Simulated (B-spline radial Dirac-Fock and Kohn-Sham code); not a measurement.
# Auger decay of the 3p1/2 hole in Fm³⁺

System: Fm³⁺, configuration [Rn] 5f11, inside a Watson sphere of charge -3 and radius 2.4 Å (a model of the Madelung potential; inside it an electron's potential energy is raised by 18.0 eV).

Level of theory: independent-particle radiative and Coulomb Auger rates from relativistic LDA hole-state orbitals, with Dirac-Fock energies; a B-spline atomic structure program. Kinetic energies are configuration averages from the vacuum level; the two-hole energies are estimated from single-hole states.

```csv
transition,kinetic energy (eV),width (meV),share (%)
M2-M4N2,195.5,859,5.5
M2-M3N4,228.1,195,1.2
M2-M5N1,257.0,118,0.8
M2-M3N5,296.7,334,2.1
M2-M5N2,455.2,964,6.1
M2-M4N3,576.4,434,2.8
M2-M3N6,–,464,2.9
M2-M3N7,–,355,2.3
M2-M4N4,889.3,274,1.7
M2-M4N5,955.4,538,3.4
M2-M4N6,–,2680,17.0
M2-M4N7,–,4260,27.0
M2-M4O1,1525.3,215,1.4
M2-M4O2,1609.7,181,1.2
M2-M5N6,–,166,1.1
M2-M4O5,1848.4,118,0.8
M2-M5O2,1869.9,151,1.0
M2-M4O6,1988.4,195,1.2
M2-M4O7,1990.6,320,2.0
M2-N2N3,3581.3,161,1.0
M2-N2N4,3898.5,167,1.1
M2-N2N5,3959.5,256,1.6
M2-N2N7,–,171,1.1
M2-N6N7,–,178,1.1
```

A dash stands for an energy that rests on an unreliable hole state.

Coster-Kronig rates are the weakest part of this model and often come out 1.5 to 2.5 times too large. The listed channels hold 87 % of the non-radiative rate. Summed by principal shells, of 15.7 eV in all: MMN 75.5 %, MMO 11.1 %, MNN 9.0 %, MNO 2.9 %, MMP 0.9 %, MNP 0.3 %.

Values without a named source are computed, but for edge energies of neutral atoms, which are taken from tables.
